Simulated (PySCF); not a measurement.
# The 39-electron isoelectronic series, non-relativistic

Calculated with PySCF 2.14 from differences of total energies of unrestricted determinants, without spin-orbit coupling. Each ion has its own even-tempered basis scaled to its charge (17s12p8d4f3g for the first); frozen: [Ar] 3d10. Ionisation energies in eV.

```json
{"ion": "Rn⁴⁷⁺", "configuration": "[Kr] 4d3 (4F)", "UHF": "2508.3", "LDA": "2510.0", "PBE": "2510.0", "PBE0": "2510.0", "r2SCAN": "2510.4", "MP2 (outer shells)": "2507.9", "NIST (with spin-orbit, Breit and QED)": "2535 ± 4 (t)"}
{"ion": "Ra⁴⁹⁺", "configuration": "[Kr] 4d3 (4F)", "UHF": "2700.2", "LDA": "2702.0", "PBE": "2702.0", "PBE0": "2702.0", "r2SCAN": "2702.3", "MP2 (outer shells)": "2699.8", "NIST (with spin-orbit, Breit and QED)": "2731 ± 4 (t)"}
{"ion": "Th⁵¹⁺", "configuration": "[Kr] 4d3 (4F)", "UHF": "2898.9", "LDA": "2900.7", "PBE": "2900.7", "PBE0": "2900.7", "r2SCAN": "2901.0", "MP2 (outer shells)": "2898.4", "NIST (with spin-orbit, Breit and QED)": "2935 ± 4 (t)"}
{"ion": "U⁵³⁺", "configuration": "[Kr] 4d3 (4F)", "UHF": "3104.6", "LDA": "3106.4", "PBE": "3106.4", "PBE0": "3106.4", "r2SCAN": "3106.7", "MP2 (outer shells)": "3104.0", "NIST (with spin-orbit, Breit and QED)": "3147 ± 5 (t)"}
{"ion": "Pu⁵⁵⁺", "configuration": "[Kr] 4d3 (4F)", "UHF": "3316.9", "LDA": "3318.7", "PBE": "3318.7", "PBE0": "3318.7", "r2SCAN": "3319.0", "MP2 (outer shells)": "3316.3", "NIST (with spin-orbit, Breit and QED)": "3366 ± 5 (t)"}
{"ion": "Cm⁵⁷⁺", "configuration": "[Kr] 4d3 (4F)", "UHF": "3536.2", "LDA": "3538.1", "PBE": "3538.0", "PBE0": "3538.1", "r2SCAN": "3538.3", "MP2 (outer shells)": "3535.6", "NIST (with spin-orbit, Breit and QED)": "3593 ± 6 (t)"}
{"ion": "Cf⁵⁹⁺", "configuration": "[Kr] 4d3 (4F)", "UHF": "3762.2", "LDA": "3764.1", "PBE": "3764.1", "PBE0": "3764.1", "r2SCAN": "3764.3", "MP2 (outer shells)": "3761.6", "NIST (with spin-orbit, Breit and QED)": "3828 ± 7 (t)"}
{"ion": "Fm⁶¹⁺", "configuration": "[Kr] 4d3 (4F)", "UHF": "3994.8", "LDA": "3996.7", "PBE": "3996.7", "PBE0": "3996.7", "r2SCAN": "3996.9", "MP2 (outer shells)": "3994.1", "NIST (with spin-orbit, Breit and QED)": "4070 ± 12 (t)"}
{"ion": "No⁶³⁺", "configuration": "[Kr] 4d3 (4F)", "UHF": "4234.3", "LDA": "4236.2", "PBE": "4236.2", "PBE0": "4236.2", "r2SCAN": "4236.4", "MP2 (outer shells)": "4233.6", "NIST (with spin-orbit, Breit and QED)": "4320 ± 19 (t)"}
{"ion": "Rf⁶⁵⁺", "configuration": "[Kr] 4d3 (4F)", "UHF": "4481.0", "LDA": "4482.9", "PBE": "4482.9", "PBE0": "4482.9", "r2SCAN": "4483.1", "MP2 (outer shells)": "4480.2", "NIST (with spin-orbit, Breit and QED)": "4580 ± 30 (t)"}
```

Each ion has its own basis, so a series isn't perfectly smooth.

NIST values marked (s) are semi-empirical, (t) theoretical. Open shells are high-spin determinants of the terms that Hund's rules give; for the heavier ions, far from LS coupling, these are not the ground levels.

All relativistic terms are absent from the calculated values; where these lie close to NIST, scalar and spin-orbit shifts of opposite sign can cancel.
